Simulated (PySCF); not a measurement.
Species: C8H8ClP.
SMILES: `Clc1cc(C2CC2)ccp1`

Level of theory: PySCF 2.14.0, density-fitted response routines, TDDFT CAM-B3LYP/def2-SVPD, vertical, gas phase, core orbitals frozen in the response. Geometry: PBE0-D3(BJ)/def2-SVP, one conformer, isolated molecule. Torsions of this conformer, `[Cl:1][c:2]1[cH:3][c:4]([CH:5]2[CH2:6][CH2:7]2)[cH:8][cH:9][p:10]1`: C3–C4–C5–C6 -36°.

Question: Predict the UV-vis stick spectrum at this level.

Answer: 

```tsv
state	E (eV)	E (kJ/mol)	λ (nm)	f	|μ| (D)	symmetry	main configurations (H = HOMO, L = LUMO)
S1	4.50	435	275.2	0.039	1.50	A′	H→L+1 (42%), H-1→L (27%), H→L (26%)
S2	4.77	460	260.2	0.204	3.36	A′	H→L (65%), H→L+1 (20%), H-1→L (8%)
S3	5.32	513	233.1	0.018	0.95	A″	H-2→L (98%)
S4	5.62	542	220.5	0.312	3.83	A′	H-1→L (61%), H→L+1 (32%)
S5	5.88	568	210.7	0.0001	0.05	–	H-2→L+1 (95%)
S6	6.20	598	200.0	0.435	4.30	A′	H-1→L+1 (90%)
S7	6.30	608	196.8	0.0000	0.03	–	H-3→L (80%), H-6→L (10%)
S8	6.37	614	194.8	0.0018	0.27	–	H→L+3 (46%), H→L+2 (29%), H-1→L+3 (8%)
S9	6.72	648	184.6	0.0000	0.03	–	H→L+2 (48%), H→L+3 (18%), H→L+5 (13%)
S10	6.79	655	182.6	0.0008	0.17	–	H→L+7 (69%)
```

Triplets (Tamm–Dancoff): T1 2.95 eV, H→L (88%); T2 3.92 eV, H→L+1 (85%), H-1→L (11%); T3 4.25 eV, H-1→L (44%), H-1→L+1 (40%); T4 4.38 eV, H-2→L (94%).

The lowest singlet lies at 4.50 eV (275 nm, ultraviolet) and is of moderate strength; its leading configuration is HOMO→LUMO+1 (42%). The most intense listed level is S6 at 6.20 eV (200 nm, f = 0.435), 1.70 eV above S1. Löwdin shares by element: HOMO carbon 38% or more, phosphorus 26% (atoms not listed hold the other 36%); LUMO carbon 45% or more, phosphorus 33% (atoms not listed hold the other 21%). The listed states span 2.29 eV, and the widest gap between neighbours is 0.55 eV (S2 to S3). Weighted by f, the mean energy of these states is 5.65 eV. Orbital energies (eV): HOMO-3 -10.22, HOMO-2 -9.42, HOMO-1 -8.78, HOMO -7.86, LUMO -0.64, LUMO+1 0.01, LUMO+2 1.27. The vertical ionisation energy (ΔSCF) is 8.44 eV, 1.65 eV above S10. Symmetry labels in Cs follow from the direction of the transition dipole and are given only for states with f of 0.002 or more. The window holds the lowest 10 singlets.

Timing: the TDDFT CAM-B3LYP/def2-SVPD run behind this (18 atoms in its input) needed 9.3 min of wall time on one thread of Intel Xeon Platinum 8488C, with a peak memory of 1.5 GiB. The host was shared with other jobs.
